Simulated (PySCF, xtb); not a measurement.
In(F)2(Cl)(HOMe) (CH4ClF2InO), SMILES CO.[F][In]([F])[Cl] (of its parts, which are bonded in the computed structure), neutral, multiplicity 1.

GFN2-xTB (xtb) at its own geometry gives an orbital gap of 3.31 eV and a dipole moment of 3.91 D.

Geometry: PBE0-D3(BJ)/def2-SVP. The structure was generated by enumeration; whether it is a known compound was not checked. The def2 effective core potentials stand for the cores of In; spin–orbit coupling is left out.

Task: What does PySCF with PBE0/def2-TZVP give? (Estimate from the structure and the level; the computed values follow.)

Result: gap 6.98 eV (levels -9.23 and -2.26 eV), dipole 3.80 D.
